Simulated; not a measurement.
Exchange energies: the exact (Fock) value of the Kohn-Sham orbitals and density-functional approximations, in hartree. Species: He [He]; Ge4+ [Ar] 3d10; Am+ [Rn] 5f7 7s1. Calculated with a radial shooting solver on a logarithmic mesh with Libxc functionals: non-relativistic Kohn-Sham, r2SCAN, spin-polarised, spherical densities, point nucleus; meta-GGA in the generalised Kohn-Sham scheme. Every spin shell is full or empty, so the densities are truly spherical. Functionals are evaluated on that one density, not self-consistently.

functional        He      Ge4+       Am+
exact       -1.02091  -76.3985  -454.752
LDA         -0.88097   -71.950   -438.72
RPBE         -1.0288   -76.339   -453.68
PW86         -1.0306   -76.495   -452.71
AM05        -0.91414   -72.368   -439.48
B86b         -1.0210   -76.481   -454.67
SCAN         -1.0270   -76.599   -454.81
Tao-Mo       -1.0290   -75.952   -450.98
TASK         -1.0270   -74.542   -446.97
MVS          -1.0275   -76.460   -454.97

Run times: 3 timed runs behind this took 0.13 to 0.5 s of wall time each, on one thread (processor not recorded).
